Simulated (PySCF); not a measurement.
A geometry optimisation, step by step.

Species: C3H9AlS.
Atom-mapped SMILES: `[CH3:1][CH:2]([CH3:3])[S:4][AlH2:5]` (hydrogens: H6, H7, H8 on C1; H9 on C2; H10, H11, H12 on C3; H13, H14 on Al5)

Computed by this run: PBE0-D3(BJ)/def2-SVP geometry optimisation, gas phase (PySCF); density fitting, grid level 1; the optimiser is geomeTRIC in internal coordinates, started from a GFN2-xTB structure with every atom displaced at random (about 0.01 Å). 5 of its 13 geometries are shown. The frame can shift and turn from step to step; on so coarse a grid that alone can change the energy by a few meV, and forces under 0.02 eV/Å are noise.

Step 0: E = -20672.2318 eV, largest atomic force 1.983 eV/Å
```
atom  x, y, z in Å  |  force x, y, z in eV/Å
C1     -1.194   -1.549    0.357   -0.493   1.643  -0.211
C2     -0.200   -0.456    0.010    0.182  -0.119   1.104
C3     -0.780    0.944    0.168    1.599  -0.450   1.082
S4      1.323   -0.689    1.123   -0.697  -0.133  -0.005
Al5     2.362    0.879    0.055    0.050   0.060   0.257
H6     -1.560   -1.396    1.376   -0.058  -0.144   0.288
H7     -0.762   -2.513    0.256    0.490  -1.299  -0.095
H8     -2.055   -1.448   -0.321   -0.096  -0.181  -0.030
H9      0.155   -0.584   -0.999    0.232  -0.183  -0.877
H10    -0.014    1.694   -0.109   -0.230   0.178  -0.054
H11    -1.044    1.128    1.222   -0.024   0.042  -0.071
H12    -1.634    1.078   -0.445   -1.230   0.257  -0.935
H13     2.497    0.744   -1.471   -0.036  -0.083  -0.800
H14     2.898    2.154    0.751    0.308   0.413   0.349
```

Step 3: E = -20672.5952 eV, largest atomic force 0.277 eV/Å
```
atom  x, y, z in Å  |  force x, y, z in eV/Å
C1     -1.141   -1.572    0.414   -0.043   0.079  -0.019
C2     -0.230   -0.425    0.000   -0.121  -0.151   0.141
C3     -0.960    0.906    0.021    0.230   0.104   0.113
S4      1.237   -0.451    1.144   -0.056   0.234  -0.055
Al5     2.538    1.008    0.169    0.027  -0.129   0.049
H6     -1.516   -1.427    1.440    0.008   0.023  -0.030
H7     -0.611   -2.530    0.383    0.062  -0.138  -0.015
H8     -2.009   -1.635   -0.264    0.037   0.018   0.029
H9      0.148   -0.620   -1.013    0.058   0.003  -0.095
H10    -0.327    1.729   -0.353   -0.020  -0.045   0.039
H11    -1.291    1.161    1.041    0.009  -0.022  -0.039
H12    -1.843    0.857   -0.630   -0.162  -0.009  -0.084
H13     2.169    1.454   -1.302   -0.063   0.066  -0.106
H14     3.827    1.531    0.920    0.033  -0.032   0.071
```

Step 6: E = -20672.6193 eV, largest atomic force 0.041 eV/Å
```
atom  x, y, z in Å  |  force x, y, z in eV/Å
C1     -1.119   -1.575    0.413    0.015  -0.009  -0.002
C2     -0.253   -0.393    0.008    0.005  -0.013  -0.026
C3     -1.023    0.916    0.012   -0.013   0.008   0.001
S4      1.188   -0.334    1.177   -0.009   0.038   0.012
Al5     2.593    0.982    0.158    0.016  -0.020  -0.024
H6     -1.514   -1.438    1.432   -0.002  -0.004   0.000
H7     -0.549   -2.515    0.392   -0.008   0.005  -0.001
H8     -1.974   -1.673   -0.275   -0.001   0.001  -0.001
H9      0.154   -0.578   -0.999    0.003   0.018   0.009
H10    -0.404    1.753   -0.346   -0.002  -0.009   0.002
H11    -1.373    1.159    1.027   -0.004   0.001   0.002
H12    -1.903    0.844   -0.650    0.016  -0.005   0.008
H13     2.218    1.532   -1.286   -0.004  -0.004   0.013
H14     3.950    1.307    0.908   -0.011  -0.006   0.007
```

Step 9: E = -20672.6281 eV, largest atomic force 0.038 eV/Å
```
atom  x, y, z in Å  |  force x, y, z in eV/Å
C1     -1.045   -1.549    0.347   -0.015  -0.011  -0.008
C2     -0.276   -0.275    0.042    0.015   0.013   0.008
C3     -1.158    0.962    0.067   -0.010  -0.002   0.003
S4      1.088   -0.117    1.290   -0.010  -0.003  -0.010
Al5     2.675    0.831    0.146   -0.016  -0.014   0.032
H6     -1.495   -1.504    1.351    0.004  -0.001   0.001
H7     -0.391   -2.432    0.305   -0.002   0.004   0.003
H8     -1.859   -1.685   -0.384   -0.001  -0.001  -0.003
H9      0.196   -0.366   -0.949   -0.004   0.001  -0.003
H10    -0.592    1.864   -0.207    0.000   0.003  -0.004
H11    -1.581    1.120    1.071   -0.002  -0.003   0.000
H12    -1.992    0.852   -0.646    0.006   0.002   0.003
H13     2.411    1.122   -1.393    0.020   0.004   0.002
H14     4.009    1.162    0.933    0.014   0.008  -0.024
```

Step 12: E = -20672.6309 eV, largest atomic force under 0.02 eV/Å
```
atom  x, y, z in Å  |  force x, y, z in eV/Å
C1     -0.993   -1.514    0.296    0.004   0.002   0.002
C2     -0.296   -0.186    0.054   -0.003  -0.009  -0.004
C3     -1.251    0.994    0.095    0.002   0.002   0.002
S4      1.024    0.026    1.341    0.000   0.011   0.004
Al5     2.726    0.702    0.170   -0.002  -0.010   0.005
H6     -1.464   -1.533    1.292   -0.002   0.000  -0.002
H7     -0.286   -2.354    0.240   -0.002   0.000  -0.002
H8     -1.782   -1.673   -0.457    0.000   0.001  -0.002
H9      0.204   -0.214   -0.928    0.000   0.002  -0.001
H10    -0.733    1.938   -0.128    0.001  -0.001   0.002
H11    -1.712    1.090    1.090   -0.002  -0.002  -0.001
H12    -2.056    0.859   -0.646    0.000   0.002  -0.001
H13     2.546    0.826   -1.405    0.002   0.002   0.001
H14     4.063    1.023    0.956    0.002   0.000  -0.002
```

Q: Summarise the path.

A: The energy falls by 38.50 kJ/mol from step 0 to step 12; nine tenths of that is first reached at step 3. It falls at every step. The largest force goes from 1.983 to under 0.02 eV/Å. Among the bonds Al5–H13 changes most, from 1.538 to 1.589 Å; the atoms move by 0.635 Å rms after alignment.

The cost below is that of the whole optimisation. The run took 82 s of wall time on Arm Neoverse V1, one thread, shared host with 32 logical CPUs at a one-minute load of 30, and the process peaked at 0.52 GiB of memory.
